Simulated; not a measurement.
Results of a calculation; reference values are marked as such.
Mt, 109 electrons, occupied as [Hg] 5f14 6p4 6d7 7s2 7p2 (a chosen configuration; the ground configuration is not known). Level of theory: scalar-relativistic Kohn-Sham, BLYP, spin-polarised, spherical densities, point nucleus; open shells are filled with parallel spins first (spin-orbit coupling, left out, can overturn this in heavy ions) (a radial shooting solver on a logarithmic mesh with Libxc functionals).

Radial electron density D(r) = 4 pi r^2 rho(r):

```
   r/bohr * D(r) (the largest magnitude, 227, reaches the edge; | marks zero)
 0.002362 |                             *
 0.003279 |                                   *
 0.004552 |                                       *
 0.006319 |                                        *
 0.008772 |                                     *
  0.01218 |                                  *
  0.01677 |                                    *
  0.02328 |                                               *
  0.03232 |                                                      *
  0.04486 |                                               *
  0.06227 |                                           *
  0.08645 |                                                     *
     0.12 |                                              *
   0.1653 |                                    *
   0.2294 |                                         *
   0.3185 |                        *
   0.4421 |               *
   0.6137 |              *
    0.852 |       *
    1.183 |   *
    1.629 | *
    2.261 |*
    3.139 *
    4.357 *
    6.048 *
    8.396 *
    11.66 *
```

D(r) has 5 maxima, at r = 0.00560, 0.0323, 0.0944, 0.222, 0.515 bohr, and minima at 0.0129, 0.0575, 0.161, 0.428 bohr, inside which lie 1.79, 10.52, 30.32, 62.84 electrons.

Timing: the run behind this needed 0.42 s of wall time on one thread (processor not recorded).
